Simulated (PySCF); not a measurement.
I$_{2}$Pb, charge +1, doublet, at a GFN2-xTB geometry (such geometries of metal compounds can be far from the true shape) (a state made from the parent by changing its charge; the spin is typed, not shown lowest) (core potentials on I, Pb); SCAN/def2-SV(P) (PySCF).

A correct input:

Here is a job for PySCF.
```python
from pyscf import gto, scf, dft

mol = gto.Mole()
mol.atom = '''
    Pb   -0.010840   -0.009326    1.230509
    I     0.875263   -1.530239   -0.955918
    I    -0.858491    1.544667   -0.947889
'''
mol.basis = 'def2-sv(p)'
mol.ecp = {'I': 'def2-sv(p)', 'Pb': 'def2-sv(p)'}
mol.charge = 1
mol.spin = 1
mol.verbose = 3
mol.build()

mf = dft.UKS(mol)
mf.xc = 'scan'
mf.kernel()
```

It converges to -788.35455 Eh.

Edit:
```diff
 mol.charge = 1
-mol.spin = 1
+mol.spin = 3
 mol.build()
```

**Question.** What does the program do after this edit?

**Answer.** The spin was typed as 3, another state of the same parity. The run ends without an error, but with the wrong result: -788.23857 Eh against -788.35455 Eh for the correct input (72.8 kcal/mol). Signs: electrons (alpha, beta) 37, 34 in place of 36, 35; <S^2> 3.76 in place of 0.76.

Edit:
```diff
-mf = dft.UKS(mol)
+mf = dft.RKS(mol)
 mf.xc = 'scan'
```

**Question.** What does the program do after this edit?

**Answer.** A restricted method was typed for an open shell. The run ends without an error, but with the result of another method (restricted open-shell): -788.35333 Eh against -788.35455 Eh for the correct input (0.77 kcal/mol). Signs: <S^2> 0.75 in place of 0.76.

Edit:
```diff
 mol.spin = 1
+mol.unit = 'Bohr'
 mol.build()
```

**Question.** What does the program do after this edit?

**Answer.** unit='Bohr' was typed over coordinates in ångström. The run ends without an error, but with the wrong result: -782.97168 Eh against -788.35455 Eh for the correct input (5.38 Eh). Signs: nuclear repulsion 568.94 Eh in place of 301.07 Eh.
